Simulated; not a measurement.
Program: an electronic-structure code.

Input file:

```yaml
crystal:
  periodic: [false, false, false]
  atoms:
    - { symbol: O, position_ang: [-0.479481, 1.586593, -1.019072] }
    - { symbol: C, position_ang: [0.415155, 1.285996, -0.249015] }
    - { symbol: "N", position_ang: [0.399784, 0.147652, 0.463065] }
    - { symbol: Sb, position_ang: [-1.335839, -0.981182, 0.128026] }
    - { symbol: H, position_ang: [1.306291, 1.938144, -0.087368] }
    - { symbol: H, position_ang: [1.185195, -0.09504, 1.056685] }
    - { symbol: H, position_ang: [-0.775661, -1.650357, -1.353891] }
    - { symbol: H, position_ang: [-0.623245, -2.289006, 1.005671] }
basis:
  gaussian: { orbitals: def2-SVP }
hamiltonian:
  xc: pbe0
  dispersion: d4
neb:
  order_check: false
  images: 7
  f_tol: 0.05
  max_iterations: 8
  initial_path: linear
  final_atoms:
    - { symbol: O, position: [-0.44817893, 1.96498759, -1.97233252] }
    - { symbol: C, position: [0.63952695, 2.05950491, -1.68112823] }
    - { symbol: "N", position: [0.47066458, 0.2565718, 0.72602091] }
    - { symbol: Sb, position: [-1.16099541, -0.99921113, 0.63749325] }
    - { symbol: H, position: [0.53638298, 0.70955016, 1.6357635] }
    - { symbol: H, position: [1.36033791, -0.20395959, 0.54358752] }
    - { symbol: H, position: [-0.90899927, -1.35582882, -1.02277598] }
    - { symbol: H, position: [-0.3965398, -2.48881491, 1.07747256] }
```

Run as:

```bash
$ dft run input.yaml --threads 2 --pin off --max-ram 3072MiB --backend cpu --events-out ev --progress --plain --runs-dir out
```

Problem. Does this input run?

Solution. The program refused the input.

```
Error: 8 input errors — fix all and re-run
  1. invalid value for `neb.final_atoms`: atom 0 takes position alone, and under basis.gaussian position_ang alone
  2. invalid value for `neb.final_atoms`: atom 1 takes position alone, and under basis.gaussian position_ang alone
  3. invalid value for `neb.final_atoms`: atom 2 takes position alone, and under basis.gaussian position_ang alone
  4. invalid value for `neb.final_atoms`: atom 3 takes position alone, and under basis.gaussian position_ang alone
  5. invalid value for `neb.final_atoms`: atom 4 takes position alone, and under basis.gaussian position_ang alone
  6. invalid value for `neb.final_atoms`: atom 5 takes position alone, and under basis.gaussian position_ang alone
  7. invalid value for `neb.final_atoms`: atom 6 takes position alone, and under basis.gaussian position_ang alone
  8. invalid value for `neb.final_atoms`: atom 7 takes position alone, and under basis.gaussian position_ang alone
```

Time and hardware: the PBE0-D4/def2-SVP path search behind this (8 atoms in its input) lasted 0.04 s of wall time on 2 threads of Arm Neoverse N1. The host was shared, so the time is rough. The program was a development build.
